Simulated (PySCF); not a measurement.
Method: B3LYP-D3(BJ)/def2-TZVP // PBE0-D3(BJ)/def2-SVP (PySCF 2.14.0). Gas-phase values, no solvent. One relaxed conformer stands for a flexible species; it need not be the lowest. B3LYP has the VWN-RPA correlation part, as in Gaussian. Delta-SCF ions had no search for a lower state. 

Reference species (SMILES): `C[CH2][Sn]([SiH3])([SiH3])[SiH3]` (C–C–Sn–Si torsion 58°) (neutral, multiplicity 1).

```yaml
vertical ionisation energy (Delta-SCF): 8.91 eV
LUMO: -0.63 eV
HOMO: -7.21 eV
```

Changed species: `[SiH3][Sn]([SiH3])([SiH3])[SiH3]` (0 of 4 SiH3 replaced by C2H5; the reference has 1 of 4 SiH3 replaced by C2H5).

### Question
Predict the effect on the vertical ionisation energy (Delta-SCF), LUMO and HOMO.

### Answer
the vertical ionisation energy (Delta-SCF) rises by 0.20 eV, to 9.11 eV; the LUMO falls by 0.07 eV, to -0.70 eV; the HOMO falls by 0.19 eV, to -7.40 eV.
